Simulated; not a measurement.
**Nudged elastic band run: H₆OSiSn**

Input:

```yaml
crystal:
  periodic: [false, false, false]
  atoms:
    - { symbol: Sn, position_ang: [-0.996393, 2.085509, 0.287669] }
    - { symbol: Si, position_ang: [1.280972, -0.88131, -0.347704] }
    - { symbol: O, position_ang: [-0.274173, -0.232088, -0.110943] }
    - { symbol: H, position_ang: [-0.981354, -0.807972, 0.211364] }
    - { symbol: H, position_ang: [-2.486365, 1.586827, -0.587614] }
    - { symbol: H, position_ang: [-1.652197, 1.394527, 1.817113] }
    - { symbol: H, position_ang: [2.017895, 0.162873, -1.098198] }
    - { symbol: H, position_ang: [1.933459, -1.166364, 0.961021] }
    - { symbol: H, position_ang: [1.158155, -2.1422, -1.132709] }
basis:
  gaussian: { orbitals: def2-SVP }
hamiltonian:
  xc: b3lyp
  dispersion: d4
neb:
  order_check: false
  images: 9
  f_tol: 0.05
  max_iterations: 60
  final_atoms:
    - { symbol: Sn, position_ang: [-1.8424526, 1.41216572, 0.26573507] }
    - { symbol: Si, position_ang: [1.44276738, -1.13299522, -0.20198475] }
    - { symbol: O, position_ang: [-1.24825168, -0.34212807, 0.40305901] }
    - { symbol: H, position_ang: [1.26163582, -1.26397642, 1.26774638] }
    - { symbol: H, position_ang: [-0.84739462, 2.75468811, -0.16114744] }
    - { symbol: H, position_ang: [-3.48411416, 1.85807729, 0.55778959] }
    - { symbol: H, position_ang: [1.36890308, 0.2936545, -0.63495485] }
    - { symbol: H, position_ang: [2.83788847, -1.58934108, -0.51761724] }
    - { symbol: H, position_ang: [0.51101731, -1.99034281, -0.97862678] }
  initial_path:
    images:
      - { positions_ang: [[-0.996393, 2.085509, 0.287669], [1.280972, -0.88131, -0.347704], [-0.274173, -0.232088, -0.110943], [-0.981354, -0.807972, 0.211364], [-2.486365, 1.586827, -0.587614], [-1.652197, 1.394527, 1.817113], [2.017895, 0.162873, -1.098198], [1.933459, -1.166364, 0.961021], [1.158155, -2.1422, -1.132709]] }
      - { positions_ang: [[-0.89210537, 2.01179799, 0.34670619], [1.20814034, -0.83957524, -0.35482166], [-0.35849801, -0.30564009, -0.13740923], [-0.87858225, -0.9533646, 0.280767], [-2.30911334, 1.66835104, -0.62382652], [-1.69905867, 1.37654477, 1.7771659], [1.88813482, 0.20095385, -1.14164694], [1.86835063, -1.04874027, 0.9510631], [1.17273085, -2.11052546, -1.09799884]] }
      - { positions_ang: [[-0.78781773, 1.93808699, 0.40574339], [1.13530867, -0.79784047, -0.36193931], [-0.44282302, -0.37919217, -0.16387546], [-0.7758105, -1.0987572, 0.35016999], [-2.13186168, 1.74987508, -0.66003905], [-1.74592034, 1.35856253, 1.73721879], [1.75837464, 0.2390347, -1.18509588], [1.80324225, -0.93111654, 0.9411052], [1.18730669, -2.07885091, -1.06328867]] }
      - { positions_ang: [[-0.6835301, 1.86437598, 0.46478058], [1.06247701, -0.75610571, -0.36905697], [-0.52714803, -0.45274426, -0.19034169], [-0.67303875, -1.24414981, 0.41957299], [-1.95461002, 1.83139912, -0.69625157], [-1.79278201, 1.3405803, 1.69727169], [1.62861447, 0.27711555, -1.22854482], [1.73813388, -0.81349281, 0.9311473], [1.20188254, -2.04717637, -1.02857851]] }
      - { positions_ang: [[-0.57924246, 1.79066497, 0.52381777], [0.98964535, -0.71437095, -0.37617462], [-0.61147304, -0.52629635, -0.21680791], [-0.570267, -1.38954241, 0.48897598], [-1.77735835, 1.91292317, -0.7324641], [-1.83964368, 1.32259807, 1.65732458], [1.49885429, 0.3151964, -1.27199376], [1.6730255, -0.69586908, 0.9211894], [1.21645838, -2.01550182, -0.99386835]] }
      - { positions_ang: [[-0.47495483, 1.71695396, 0.58285496], [0.91681369, -0.67263618, -0.38329228], [-0.69579804, -0.59984843, -0.24327414], [-0.46749525, -1.53493501, 0.55837898], [-1.60010669, 1.99444721, -0.76867662], [-1.88650535, 1.30461584, 1.61737748], [1.36909411, 0.35327725, -1.31544269], [1.60791713, -0.57824535, 0.9112315], [1.23103423, -1.98382728, -0.95915819]] }
      - { positions_ang: [[-0.74845438, 1.65599632, 0.51943098], [1.02200443, -0.76470799, -0.34703077], [-0.80628877, -0.54830436, -0.11400751], [-0.12166903, -1.48074329, 0.70025246], [-1.44956428, 2.14649539, -0.64717079], [-2.20602711, 1.41530813, 1.4054599], [1.3690559, 0.3413527, -1.17934512], [1.8539114, -0.7804645, 0.62546175], [1.08703085, -1.98513039, -0.96305191]] }
      - { positions_ang: [[-1.02195394, 1.59503867, 0.45600701], [1.12719516, -0.8567798, -0.31076927], [-0.9167795, -0.49676029, 0.01525912], [0.22415718, -1.42655157, 0.84212594], [-1.29902186, 2.29854357, -0.52566495], [-2.52554887, 1.52600042, 1.19354233], [1.3690177, 0.32942815, -1.04324756], [2.09990567, -0.98268364, 0.339692], [0.94302746, -1.98643349, -0.96694562]] }
      - { positions_ang: [[-1.29545349, 1.53408102, 0.39258303], [1.2323859, -0.94885161, -0.27450776], [-1.02727023, -0.44521622, 0.14452575], [0.56998339, -1.37235986, 0.98399942], [-1.14847945, 2.45059175, -0.40415911], [-2.84507063, 1.63669271, 0.98162475], [1.36897949, 0.3175036, -0.90714999], [2.34589993, -1.18490279, 0.05392226], [0.79902408, -1.9877366, -0.97083934]] }
      - { positions_ang: [[-1.56895305, 1.47312337, 0.32915905], [1.33757664, -1.04092342, -0.23824625], [-1.13776095, -0.39367215, 0.27379238], [0.91580961, -1.31816814, 1.1258729], [-0.99793704, 2.60263993, -0.28265328], [-3.1645924, 1.747385, 0.76970717], [1.36894128, 0.30557905, -0.77105242], [2.5918942, -1.38712194, -0.23184749], [0.65502069, -1.98903971, -0.97473306]] }
      - { positions_ang: [[-1.8424526, 1.41216572, 0.26573507], [1.44276738, -1.13299522, -0.20198475], [-1.24825168, -0.34212807, 0.40305901], [1.26163582, -1.26397642, 1.26774638], [-0.84739462, 2.75468811, -0.16114744], [-3.48411416, 1.85807729, 0.55778959], [1.36890308, 0.2936545, -0.63495485], [2.83788847, -1.58934108, -0.51761724], [0.51101731, -1.99034281, -0.97862678]] }
```

Launched with:

```bash
$ dft run input.yaml --threads 2 --pin off --max-ram 3072MiB --backend cpu --events-out ev --progress --plain --runs-dir out
```

Output, in part (warnings, iteration lines):

```
NEB end point (image 0): max|allowed force component| = 2.942e-2 eV/Å (the criterion of neb.relax_end_points is 1.000e-2)
NEB end point (image 10): max|allowed force component| = 7.394e-3 eV/Å (the criterion of neb.relax_end_points is 1.000e-2)
NEB iter   1: max|band force component| = 1.736e1 eV/Å  barrier→ = 10.6705 eV  barrier← = 7.7612 eV  Δτ_max = 0.2000 Å  (286 SCF iters)
NEB iter   2: max|band force component| = 4.277e0 eV/Å  barrier→ = 5.7290 eV  barrier← = 2.8197 eV  Δτ_max = 0.2000 Å  (268 SCF iters)
NEB iter   3: max|band force component| = 1.081e1 eV/Å  barrier→ = 4.8036 eV  barrier← = 1.8943 eV  Δτ_max = 0.1025 Å  (250 SCF iters)
NEB iter   4: max|band force component| = 3.850e0 eV/Å  barrier→ = 4.4632 eV  barrier← = 1.5539 eV  Δτ_max = 0.1986 Å  (246 SCF iters)
NEB iter   5: max|band force component| = 1.478e0 eV/Å  barrier→ = 4.1711 eV  barrier← = 1.2618 eV  Δτ_max = 0.2000 Å  (248 SCF iters)
NEB iter   6: max|band force component| = 1.484e0 eV/Å  barrier→ = 3.8831 eV  barrier← = 0.9738 eV  Δτ_max = 0.1985 Å  (253 SCF iters)
NEB iter   7: max|band force component| = 1.119e0 eV/Å  barrier→ = 3.6516 eV  barrier← = 0.7423 eV  Δτ_max = 0.1986 Å  (254 SCF iters)
NEB iter   8: max|band force component| = 1.785e0 eV/Å  barrier→ = 3.4383 eV  barrier← = 0.5290 eV  Δτ_max = 0.0999 Å  (252 SCF iters)
NEB iter   9: max|band force component| = 2.002e0 eV/Å  barrier→ = 3.4132 eV  barrier← = 0.5039 eV  Δτ_max = 0.2000 Å  (245 SCF iters)
NEB iter  10: max|band force component| = 1.676e0 eV/Å  barrier→ = 3.4873 eV  barrier← = 0.5780 eV  Δτ_max = 0.2000 Å  (248 SCF iters)
NEB iter  11: max|band force component| = 1.226e0 eV/Å  barrier→ = 3.6048 eV  barrier← = 0.6955 eV  Δτ_max = 0.2000 Å  (245 SCF iters)
NEB iter  12: max|band force component| = 2.356e0 eV/Å  barrier→ = 3.5450 eV  barrier← = 0.6357 eV  Δτ_max = 0.0998 Å  (250 SCF iters)
NEB iter  13: max|band force component| = 2.030e0 eV/Å  barrier→ = 3.5665 eV  barrier← = 0.6572 eV  Δτ_max = 0.2000 Å  (228 SCF iters)
NEB iter  14: max|band force component| = 8.613e-1 eV/Å  barrier→ = 3.5412 eV  barrier← = 0.6319 eV  Δτ_max = 0.2000 Å  (244 SCF iters)
NEB iter  15: max|band force component| = 5.101e-1 eV/Å  barrier→ = 3.6093 eV  barrier← = 0.7000 eV  Δτ_max = 0.2000 Å  (247 SCF iters)
NEB iter  16: max|band force component| = 1.971e0 eV/Å  barrier→ = 3.6002 eV  barrier← = 0.6909 eV  Δτ_max = 0.1007 Å  (251 SCF iters)
NEB iter  17: max|band force component| = 1.454e0 eV/Å  barrier→ = 3.5670 eV  barrier← = 0.6577 eV  Δτ_max = 0.1018 Å  (238 SCF iters)
NEB iter  18: max|band force component| = 1.008e0 eV/Å  barrier→ = 3.6016 eV  barrier← = 0.6923 eV  Δτ_max = 0.1002 Å  (241 SCF iters)
NEB iter  19: max|band force component| = 1.532e0 eV/Å  barrier→ = 3.6421 eV  barrier← = 0.7328 eV  Δτ_max = 0.0503 Å  (249 SCF iters)
NEB iter  20: max|band force component| = 8.066e-1 eV/Å  barrier→ = 3.6368 eV  barrier← = 0.7275 eV  Δτ_max = 0.0502 Å  (226 SCF iters)
NEB iter  21: max|band force component| = 1.090e0 eV/Å  barrier→ = 3.6116 eV  barrier← = 0.7024 eV  Δτ_max = 0.0502 Å  (238 SCF iters)
NEB iter  22: max|band force component| = 9.394e-1 eV/Å  barrier→ = 3.5223 eV  barrier← = 0.6130 eV  Δτ_max = 0.1008 Å  (230 SCF iters)
NEB iter  23: max|band force component| = 1.399e0 eV/Å  barrier→ = 3.4714 eV  barrier← = 0.5621 eV  Δτ_max = 0.1991 Å  (236 SCF iters)
NEB iter  24: max|band force component| = 2.347e0 eV/Å  barrier→ = 3.3158 eV  barrier← = 0.4065 eV  Δτ_max = 0.2000 Å  (244 SCF iters)
NEB iter  25: max|band force component| = 2.227e0 eV/Å  barrier→ = 3.2339 eV  barrier← = 0.3247 eV  Δτ_max = 0.2000 Å  (248 SCF iters)
NEB iter  26: max|band force component| = 5.218e0 eV/Å  barrier→ = 3.1417 eV  barrier← = 0.2324 eV  Δτ_max = 0.1020 Å  (243 SCF iters)
NEB iter  27: max|band force component| = 1.309e0 eV/Å  barrier→ = 3.0951 eV  barrier← = 0.1858 eV  Δτ_max = 0.1979 Å  (237 SCF iters)
NEB iter  28: max|band force component| = 1.387e0 eV/Å  barrier→ = 3.0373 eV  barrier← = 0.1280 eV  Δτ_max = 0.1004 Å  (236 SCF iters)
NEB iter  29: max|band force component| = 1.053e0 eV/Å  barrier→ = 3.0149 eV  barrier← = 0.1056 eV  Δτ_max = 0.0999 Å  (236 SCF iters)
NEB iter  30: max|band force component| = 6.212e-1 eV/Å  barrier→ = 3.0203 eV  barrier← = 0.1110 eV  Δτ_max = 0.2000 Å  (227 SCF iters)
NEB iter  31: max|band force component| = 6.902e-1 eV/Å  barrier→ = 3.0253 eV  barrier← = 0.1160 eV  Δτ_max = 0.1963 Å  (240 SCF iters)
NEB iter  32: max|band force component| = 5.492e-1 eV/Å  barrier→ = 3.0128 eV  barrier← = 0.1036 eV  Δτ_max = 0.1974 Å  (237 SCF iters)
NEB iter  33: max|band force component| = 3.750e-1 eV/Å  barrier→ = 3.0343 eV  barrier← = 0.1250 eV  CI = image 8  Δτ_max = 0.2000 Å  (241 SCF iters)
NEB iter  34: max|band force component| = 5.366e0 eV/Å  barrier→ = 3.2818 eV  barrier← = 0.3725 eV  CI = image 7  Δτ_max = 0.1010 Å  (239 SCF iters)
NEB iter  35: max|band force component| = 7.717e-1 eV/Å  barrier→ = 3.0360 eV  barrier← = 0.1267 eV  CI = image 8  Δτ_max = 0.2000 Å  (231 SCF iters)
NEB iter  36: max|band force component| = 4.260e0 eV/Å  barrier→ = 3.6537 eV  barrier← = 0.7444 eV  CI = image 7  Δτ_max = 0.2000 Å  (240 SCF iters)
NEB iter  37: max|band force component| = 3.011e0 eV/Å  barrier→ = 3.4984 eV  barrier← = 0.5891 eV  CI = image 7  Δτ_max = 0.2000 Å  (240 SCF iters)
NEB iter  38: max|band force component| = 2.775e0 eV/Å  barrier→ = 3.2963 eV  barrier← = 0.3870 eV  CI = image 7  Δτ_max = 0.2000 Å  (242 SCF iters)
NEB iter  39: max|band force component| = 2.866e0 eV/Å  barrier→ = 3.3467 eV  barrier← = 0.4374 eV  CI = image 7  Δτ_max = 0.1999 Å  (237 SCF iters)
NEB iter  40: max|band force component| = 2.532e0 eV/Å  barrier→ = 4.2370 eV  barrier← = 1.3278 eV  CI = image 7  Δτ_max = 0.1998 Å  (245 SCF iters)
NEB iter  41: max|band force component| = 8.227e-1 eV/Å  barrier→ = 4.2734 eV  barrier← = 1.3641 eV  CI = image 7  Δτ_max = 0.2000 Å  (241 SCF iters)
NEB iter  42: max|band force component| = 7.560e-1 eV/Å  barrier→ = 4.1439 eV  barrier← = 1.2346 eV  CI = image 7  Δτ_max = 0.2000 Å  (238 SCF iters)
NEB iter  43: max|band force component| = 6.204e-1 eV/Å  barrier→ = 3.9892 eV  barrier← = 1.0799 eV  CI = image 7  Δτ_max = 0.2000 Å  (247 SCF iters)
NEB iter  44: max|band force component| = 3.738e-1 eV/Å  barrier→ = 3.8641 eV  barrier← = 0.9548 eV  CI = image 7  Δτ_max = 0.2000 Å  (233 SCF iters)
NEB iter  45: max|band force component| = 3.072e-1 eV/Å  barrier→ = 3.8090 eV  barrier← = 0.8998 eV  CI = image 7  Δτ_max = 0.2000 Å  (232 SCF iters)
NEB iter  46: max|band force component| = 3.851e-1 eV/Å  barrier→ = 3.7820 eV  barrier← = 0.8727 eV  CI = image 7  Δτ_max = 0.0995 Å  (240 SCF iters)
NEB iter  47: max|band force component| = 3.875e-1 eV/Å  barrier→ = 3.7733 eV  barrier← = 0.8640 eV  CI = image 7  Δτ_max = 0.1004 Å  (231 SCF iters)
NEB iter  48: max|band force component| = 5.043e-1 eV/Å  barrier→ = 3.7637 eV  barrier← = 0.8544 eV  CI = image 7  Δτ_max = 0.1851 Å  (227 SCF iters)
NEB iter  49: max|band force component| = 7.405e-1 eV/Å  barrier→ = 3.7537 eV  barrier← = 0.8444 eV  CI = image 7  Δτ_max = 0.2000 Å  (237 SCF iters)
NEB iter  50: max|band force component| = 7.175e-1 eV/Å  barrier→ = 3.7444 eV  barrier← = 0.8351 eV  CI = image 7  Δτ_max = 0.2000 Å  (228 SCF iters)
NEB iter  51: max|band force component| = 7.304e-1 eV/Å  barrier→ = 3.7317 eV  barrier← = 0.8224 eV  CI = image 7  Δτ_max = 0.1998 Å  (231 SCF iters)
NEB iter  52: max|band force component| = 5.652e-1 eV/Å  barrier→ = 3.7140 eV  barrier← = 0.8047 eV  CI = image 7  Δτ_max = 0.2000 Å  (235 SCF iters)
NEB iter  53: max|band force component| = 4.595e-1 eV/Å  barrier→ = 3.6934 eV  barrier← = 0.7841 eV  CI = image 7  Δτ_max = 0.2000 Å  (237 SCF iters)
NEB iter  54: max|band force component| = 3.726e-1 eV/Å  barrier→ = 3.6726 eV  barrier← = 0.7633 eV  CI = image 7  Δτ_max = 0.2000 Å  (240 SCF iters)
NEB iter  55: max|band force component| = 3.408e-1 eV/Å  barrier→ = 3.6514 eV  barrier← = 0.7421 eV  CI = image 7  Δτ_max = 0.2000 Å  (241 SCF iters)
NEB iter  56: max|band force component| = 4.476e-1 eV/Å  barrier→ = 3.6322 eV  barrier← = 0.7230 eV  CI = image 7  Δτ_max = 0.1009 Å  (234 SCF iters)
NEB iter  57: max|band force component| = 4.322e-1 eV/Å  barrier→ = 3.6196 eV  barrier← = 0.7103 eV  CI = image 7  Δτ_max = 0.1007 Å  (236 SCF iters)
NEB iter  58: max|band force component| = 2.364e-1 eV/Å  barrier→ = 3.6145 eV  barrier← = 0.7052 eV  CI = image 7  Δτ_max = 0.1008 Å  (223 SCF iters)
NEB iter  59: max|band force component| = 3.468e-1 eV/Å  barrier→ = 3.6107 eV  barrier← = 0.7014 eV  CI = image 7  Δτ_max = 0.0500 Å  (223 SCF iters)
NEB iter  60: max|band force component| = 2.116e-1 eV/Å  barrier→ = 3.6064 eV  barrier← = 0.6971 eV  CI = image 7  Δτ_max = 0.0502 Å  (218 SCF iters)
Error: NEB band did not converge after 60 iterations: max|band force component| = 2.12e-1 eV/Å (threshold 5.0e-2); raise `neb.max_iterations` in a new run, which can start from the last band evaluated (`neb.initial_path`, with `crystal.atoms` and `neb.final_atoms` set to its first and last images), …
```

The run ended unconverged. The band didn't meet its force threshold, so its energies are provisional: the largest band force was still 0.21 eV/Å, and over the last iterations the top stayed at 3.61 eV. Neighbouring images lie up to 2.6 Å apart, so the band is torn or far too coarse. The orbitals stay closed-shell, which can raise the energy where a bond breaks towards radicals; this wasn't checked here.

Final band (atoms are numbered from 1 in the order of the input):

| image | path coordinate (Å) | energy (kcal/mol) | Si2–O3 (Å) | O3–H4 (Å) | Si2–H4 (Å) |
| --- | --- | --- | --- | --- | --- |
| 0 | 0.00 | 0.0 | 1.70 | 0.97 | 2.33 |
| 1 | 1.69 | -0.1 | 1.70 | 0.97 | 2.33 |
| 2 | 3.38 | 0.3 | 1.70 | 0.97 | 2.33 |
| 3 | 5.08 | 3.8 | 1.71 | 0.97 | 2.29 |
| 4 | 6.77 | 4.1 | 1.70 | 0.97 | 2.35 |
| 5 | 8.46 | -0.1 | 1.71 | 0.97 | 2.29 |
| 6 | 10.17 | 0.4 | 1.70 | 0.97 | 2.31 |
| 7 | 11.88 | 83.2 | 1.83 | 1.74 | 1.62 |
| 8 | 14.44 | 67.2 | 2.90 | 2.78 | 1.48 |
| 9 | 17.00 | 70.0 | 3.39 | 2.69 | 1.48 |
| 10 | 19.56 | 67.1 | 2.87 | 2.81 | 1.49 |

Run time: 15 min on 2 threads of Arm Neoverse V2, on a shared host, peak memory 0.21 GiB.
